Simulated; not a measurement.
Reactions of CH7ClSSi2, SMILES `C[SiH](S)[SiH2]Cl`.

Isolated molecules relaxed with PBE0-D4/def2-TZVP; ΔE leaves out vibrations. CCSD(T)/CBS is the MP2 limit (def2-TZVPP, def2-QZVPP) plus CCSD(T) − MP2 in def2-TZVPP, frozen cores. This one scheme is used for every species. One conformer a species, not always the lowest.

Problem. Order these by ΔE at CCSD(T)/CBS, lowest first. (Estimate.)
A. `C[SiH](S)[SiH2]Cl` → `C[Si]S` + `[SiH3]Cl`
B. `C[SiH](S)[SiH2]Cl` + H–F → `C[SiH](F)S` + `[SiH3]Cl`
C. `C[SiH](S)[SiH2]Cl` + `N[SiH3]` → `C[SiH](S)N[SiH3]` + `[SiH3]Cl`
D. `C[SiH](S)[SiH2]Cl` + H₂ → `C[SiH2][SiH2]Cl` + H₂S

Solution. B (-33.3 kcal/mol), C (-16.6 kcal/mol), D (+10.8 kcal/mol), A (+40.9 kcal/mol).

Largest T1 diagnostic: 0.014, for `C[Si]S`.

Wall times of runs on species here: MP2/def2-QZVPP single point (4 runs), 3.7 to 35 s each. They ran on 2 to 4 threads of AMD EPYC 7R13 or Arm Neoverse V1 (where recorded), plus one NVIDIA H100 GPU for one of the runs. Some shared hosts and GPUs; development build.
